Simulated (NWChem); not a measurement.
```json
[
 {"": "A", "SMILES": "[F][Bi]([F])[F]", "formula": "BiF3", "geometry optimised at": "PBE0/def2-SVP"},
 {"": "B", "SMILES": "[F][BiH][F]", "formula": "BiHF2", "geometry optimised at": "PBE0/def2-SVP"},
 {"": "C", "SMILES": "[F][K]", "formula": "KF", "geometry optimised at": "PBE0/def2-SVP"},
 {"": "D", "SMILES": "[Cl][K]", "formula": "KCl", "geometry optimised at": "PBE0-D3(BJ)/def2-TZVP"}
]
```

Question: Rank by static isotropic polarisability, lowest first, as NWChem gives it at CAM-B3LYP/def2-SVPD; def2 core potentials past Kr.

Answer: C (15.7 bohr³), D (34.0 bohr³), A (39.3 bohr³), B (42.8 bohr³)
